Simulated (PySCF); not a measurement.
ClCrO₂, doublet (typed; the unrestricted solution is spin-contaminated), at a GFN2-xTB geometry (such geometries of metal compounds can be far from the true shape) (the multiplicity is a formal guess).

Input for PySCF:
```python
from pyscf import gto, scf, dft

mol = gto.M(
    atom='''
Cr    0.194902   -0.262222    0.204629
O     1.630141   -0.618315   -0.223641
O    -0.491601   -0.913483    1.419002
Cl   -0.810939    1.091042   -0.851410
''',
    basis='def2-sv(p)',
    charge=0,
    spin=1,
    verbose=3,
)

mf = dft.UKS(mol)
mf.xc = 'mn15'
mf.kernel()
mf.analyze()
```

### Question
What is the computed number of basis functions (MN15/def2-SV(P) (PySCF))?

### Answer
70

### Question
What is the computed HOMO energy (MN15/def2-SV(P))?

### Answer
-9.70 eV

### Question
Estimate the nuclear repulsion energy that MN15/def2-SV(P) returns for this input.

### Answer
300.3198 Eh

### Question
Estimate the total energy that MN15/def2-SV(P) returns for this input.

### Answer
-1654.4528 Eh

These values belong to the state on which the SCF converged, which isn't shown to be the lowest.
